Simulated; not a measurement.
The numbers below are computed, except where a source is named.
The tantalum ion Ta4+, configuration [Xe] 4f14 5d1. Code: a radial shooting solver on a logarithmic mesh with Libxc functionals. Model: scalar-relativistic Kohn-Sham, Wu-Cohen GGA, spin-unpolarised, spherical densities, point nucleus.

Normalised radial functions P(r) = r R(r), r in bohr:

```
   r/bohr * 4s (the largest magnitude, 1.74, reaches the edge; | marks zero)
 0.001082                             | *
 0.001455                             |  *
 0.001972                             |   *
 0.002673                             |    *
 0.003622                             |    *
  0.00487                             |     *
   0.0066                             |      *
 0.008945                             |      *
  0.01212                             |     *
   0.0163                             |   *
  0.02209                             *
  0.02994                        *    |
  0.04057                    *        |
  0.05455                  *          |
  0.07393                       *     |
   0.1002                             |   *
   0.1358                             |              *
   0.1826                             |             *
   0.2474                           * |
   0.3353        *                    |
   0.4545  *                          |
    0.611           *                 |
   0.8281                      *      |
    1.122                            *|
    1.521                             *
    2.045                             *
    2.771                             *
    3.756                             *
     5.09                             *
    6.844                             *
    9.275                             *
```

4s: eigenvalue -582.73 eV, 3 radial nodes at r = 0.0223, 0.0897, 0.241 bohr, <r> = 0.459 bohr, 90 % of the charge inside 0.659 bohr.

Run time: the run behind this took 0.19 s of wall time on one thread (processor not recorded).
